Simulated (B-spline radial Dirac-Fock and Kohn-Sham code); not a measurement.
Core and valence levels of Au⁺

System: gold as Au⁺, configuration [Xe] 4f14 5d10, inside a Watson sphere of charge -1 and radius 2.2 Å (a model of the Madelung potential; inside it an electron's potential energy is raised by 6.5 eV); nuclear rms radius 5.4371 fm (A = 197).

Level of theory: ΔSCF Dirac-Fock with Breit, self-energy and vacuum polarisation, finite nucleus, configuration average; an atomic code on a B-spline grid. Correlation and solid-state effects are left out. Energies are counted from the vacuum level.

All terms are in eV, carry their sign (relaxation lowers the binding energy) and add up to the binding energy; ⟨r⟩ is the mean radius of the orbital in the initial state.

```
subshell  −ε (Koopmans)  relaxation    Gaunt  retardation      QED  binding energy  ⟨r⟩ (bohr)
       K        81258.5      -94.07  -314.09        29.19  -150.23         80729.3       0.017
      L1        14483.4      -57.09   -35.27         2.55   -22.70               ?       0.070
      L2        13860.1      -61.92   -60.51         6.34    -0.42         13743.6       0.058
      L3        12021.3      -58.16   -40.79         8.93    -2.45         11928.8       0.067
      M1         3487.3      -32.69    -6.44         0.42    -5.30          3443.3       0.183
      M2         3208.7      -33.89   -11.35         1.03    -0.24          3164.2       0.174
      M3         2797.4      -31.82    -7.29         1.70    -0.63          2759.3       0.189
      M4         2340.9      -34.87    -4.93         0.45     0.39          2301.9       0.165
      M5         2253.3      -34.14    -3.34         0.49     0.15          2216.5       0.170
      N1          794.8      -14.56    -1.31         0.08    -1.32           777.7       0.407
      N2          675.0      -14.47    -2.38         0.21    -0.04           658.4       0.410
      N3          575.2      -13.24    -1.37         0.37    -0.14           560.8       0.442
      N4          379.2      -13.02    -0.65         0.05     0.09           365.7       0.451
      N5          360.3      -12.62    -0.30         0.06     0.04           347.5       0.462
      N6          107.1      -12.22     0.20        -0.06     0.06           95.12       0.492
      N7          103.1      -12.01     0.34        -0.06     0.05           91.45       0.499
      O1          129.3       -4.33    -0.19         0.01    -0.25           124.6       0.944
      O2          88.78       -3.79    -0.33         0.02    -0.01           84.68       1.020
      O3          71.68       -3.14    -0.15         0.05    -0.02           68.41       1.113
      O4          15.40       -1.85    -0.01         0.00     0.01           13.54       1.511
      O5          13.63       -1.63     0.02         0.00     0.00           12.02       1.583
```

Question: Which binding energy belongs in the row of L1?

Answer: 14370.9 eV, the sum of the terms in that row (to rounding).

For the deepest level, K (1s), the Breit terms make up -0.353 % of the binding energy, QED -0.186 % and orbital relaxation -0.117 %.

Spin-orbit splittings: 2p 1814.8 eV, 3p 404.9 eV, 3d 85.46 eV, 4p 97.57 eV, 4d 18.18 eV, 4f 3.67 eV, 5p 16.27 eV, 5d 1.52 eV.

Values without a named source are computed, but for edge energies of neutral atoms, which are taken from tables.
